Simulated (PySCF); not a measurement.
Species: CH3Cl3Ge.
InChI=1S/CH3Cl3Ge/c2-1(3,4)5/h5H3

The closed-shell ground state was solved at several levels (PySCF, density fitting, gas phase). Isolated species at its PBE0-D3(BJ)/def2-SVP geometry, gas phase. Relativistic effects, spin–orbit coupling among them, are left out although an element past zinc is present.

```
        level  basis functions  HOMO (eV)  LUMO (eV)  gap (eV)  dipole (D)
 PBE/pcSseg-2              270      -7.15      -2.13      5.02        1.57
PBE0/pcSseg-1              145      -8.48      -1.06      7.42        1.85
```

(1) What might CAM-B3LYP/def2-SVPD (163 basis functions) give for the same quantities?

(2) Over all these levels, which gives the widest orbital gap and which the narrowest?

(3) How far do the dipole and the HOMO energy spread over the levels?

Answers

(1) HOMO -9.82 eV, LUMO 0.01 eV, gap 9.83 eV, dipole 1.75 D.

(2) CAM-B3LYP/def2-SVPD (range-separated hybrid) has the widest, 9.83 eV, and PBE/pcSseg-2 (GGA) the narrowest, 5.02 eV. Functional and basis both differ between the two, so the spread mixes both effects.

(3) The dipole runs from 1.57 to 1.85 D (mean 1.72 D) and the HOMO from -9.82 to -7.15 eV.

Wall-clock times with 8 atoms in the input: PBE0/pcSseg-1 NMR shielding, 15 s; TDDFT CAM-B3LYP/def2-SVPD, 28 s; PBE/pcSseg-2 NMR shielding, 45 s. They ran on one thread (processor not recorded). The times give a sense of scale, and aren't a controlled comparison.
